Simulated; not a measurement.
The numbers below are computed, except where a source is named.
Species: At. Configuration: [Hg] 6p5.

Code: a radial shooting solver on a logarithmic mesh with Libxc functionals. Model: scalar-relativistic Kohn-Sham, SCAN, spin-unpolarised, spherical densities, finite nucleus; meta-GGA in the generalised Kohn-Sham scheme; Fermi nuclear charge, rms radius 5.5391 fm.

Energy parts (Ry):
total: -45726.9104
kinetic: 52207.1682
electron-nucleus: -114547.3253
Hartree: 17438.5967
exchange-correlation: -825.3500

Orbitals (lengths in bohr, moments of r in powers of bohr; <r^-3> diverges for s and p1/2):
orbital  occ.  eigenvalue (Ry)   <1/r>  <r^-3>
1s          2        -7053.509   107.2       -
2s          2        -1281.123   25.24       -
2p          6        -1089.622   21.86   34190
3s          2        -313.6311   9.350       -
3p          6        -259.0252   8.378    8049
3d         10        -205.6688   7.829   951.2
4s          2        -74.40303   4.038       -
4p          6        -56.44297   3.615    2019
4d         10        -36.34069   3.256   213.8
4f         14        -14.43623   2.882   44.96
5s          2        -13.93421   1.733       -
5p          6         -8.76878   1.496   405.4
5d         10         -2.96903   1.171   30.96
6s          2         -1.46115  0.6556       -
6p          5         -0.50977  0.4869   39.72

The highest occupied level is 6p at -6.936 eV. The electron density at the nucleus is 3.805e+06 e/bohr^3 (large components only). Summed over all electrons, <r^2> = 75.99 bohr^2, which gives a Langevin (diamagnetic) susceptibility term of -60.2 x 10^-6 cm^3/mol.

Run time: the calculation behind this took 0.17 s of wall time on one thread (processor not recorded).
